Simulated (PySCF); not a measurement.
A PySCF script (with the pyscf-properties extension) for the NMR shieldings of SMILES Cc1ncnnc1O[SiH2]N, C4H8N4OSi, on a GFN2-xTB geometry:

```python
import basis_set_exchange as bse
import numpy as np
from pyscf import gto, dft
from pyscf.prop import nmr

atoms = """
C     2.152140   -1.355024    0.530688
C     1.563576   -0.036350    0.178312
N     2.320074    1.037576    0.166845
C     1.719313    2.188414   -0.150207
N     0.454040    2.335726   -0.445521
N    -0.322189    1.277208   -0.448010
C     0.182553    0.094352   -0.148786
O    -0.596691   -0.961672   -0.148776
Si   -2.214119   -0.982747   -0.532279
N    -3.012683    0.181024    0.442077
H     1.657566   -1.749548    1.417569
H     1.983283   -2.061975   -0.280575
H     3.216416   -1.244711    0.716896
H     2.334555    3.076323   -0.161659
H    -2.301198   -0.828891   -1.985877
H    -2.532108   -2.317963   -0.050144
H    -4.015848    0.253469    0.402586
H    -2.597440    1.101105    0.485204
"""
names = dict.fromkeys(["C", "N", "O", "Si", "H"], "pcSseg-1")
basis = {el: gto.basis.parse(bse.get_basis(n, elements=[el], fmt="nwchem")) for el, n in names.items()}
mol = gto.M(atom=atoms, basis=basis, charge=0, verbose=0)
mf = dft.RKS(mol, xc="PBE0")
mf.grids.level = 2
mf.grids.alignment = dft.numint.BLKSIZE   # the property module wants whole blocks of grid points
mf.conv_tol = 1e-9
mf.kernel()

calc = nmr.RKS(mf)   # GIAO
C = mf.mo_coeff
Co = C[:, mf.mo_occ > 0]
resp = mf.gen_response(singlet=True, hermi=2)
def vind(x):   # induced exchange potential for any number of trial vectors
    d = np.einsum("pi,xij,qj->xpq", C, 2 * x.reshape(-1, C.shape[1], Co.shape[1]), Co, optimize=True)
    return np.einsum("xpq,pi,qj->xij", resp(d - d.transpose(0, 2, 1)), C, Co, optimize=True).ravel()
mo1, _ = nmr.rhf.solve_mo1(calc, with_cphf=vind)
sigma = calc.kernel(mo1)
for i, s in enumerate(sigma):   # ppm
    w = np.linalg.eigvalsh((s + s.T) / 2)
    print("%2d %-2s iso %8.1f  s11 %8.1f  s22 %8.1f  s33 %8.1f" % (i, mol.atom_pure_symbol(i), w.mean(), *w))
```

Problem. What does it print?

Solution. 
```
 0 C  iso    163.9  s11    149.6  s22    156.6  s33    185.6
 1 C  iso     29.3  s11    -53.4  s22     -3.6  s33    144.8
 2 N  iso    -78.2  s11   -344.0  s22   -154.5  s33    263.9
 3 C  iso     28.6  s11    -82.7  s22     40.7  s33    127.8
 4 N  iso   -144.3  s11   -482.0  s22   -172.9  s33    222.1
 5 N  iso   -132.4  s11   -466.8  s22   -141.1  s33    210.8
 6 C  iso     16.5  s11    -96.2  s22     35.5  s33    110.3
 7 O  iso    197.5  s11    153.5  s22    160.7  s33    278.3
 8 Si iso    372.5  s11    350.2  s22    365.8  s33    401.5
 9 N  iso    250.7  s11    215.3  s22    253.8  s33    283.1
10 H  iso     28.9  s11     24.4  s22     28.5  s33     33.8
11 H  iso     28.9  s11     24.3  s22     28.8  s33     33.7
12 H  iso     29.1  s11     24.4  s22     27.6  s33     35.3
13 H  iso     22.2  s11     18.8  s22     22.1  s33     25.8
14 H  iso     25.8  s11     22.6  s22     24.1  s33     30.8
15 H  iso     26.5  s11     22.7  s22     24.8  s33     31.9
16 H  iso     31.4  s11     24.6  s22     26.3  s33     43.5
17 H  iso     29.5  s11     19.7  s22     28.1  s33     40.6
```

These numbers come from an equivalent density-fitted implementation of the same equations, which agrees with the script to about 0.01 ppm for H and up to a few tenths of a ppm for heavy atoms, so last digits may differ.

Problem. Turn these shieldings into chemical shifts. References, each an isolated molecule treated in the same way: TMS for 13C (σ = 186.93 ppm), 29Si (σ = 349.16 ppm), 1H (σ = 31.72 ppm); 15N (σ = 267.73 ppm) against NH3; 17O (σ = 336.08 ppm) vs H2O.

Solution. Averaging equivalent atoms: C 6: 170.4; C 3: 158.3; C 1: 157.7; C 0: 23.0; N 4: 412.0; N 5: 400.1; N 2: 346.0; N 9: 17.0; O 7: 138.6; Si 8: -23.4; H 13: 9.48; H 14/15: 5.56; H 10/11/12: 2.74; H 16/17: 1.26 ppm. Experimental scales use liquid or dissolved standards, which lie at an offset from isolated NH3 (liquid NH3: subtract about 20 ppm) and H2O (liquid H2O: subtract about 36 ppm). Unscaled 15N shifts of sp2 nitrogen come out 20 to 40 ppm too high even then.

Size and cost of the density-fitted run: 217 basis functions, 73 s wall time on 1 thread of an Intel Xeon, shared host; peak memory 0.96 GiB.
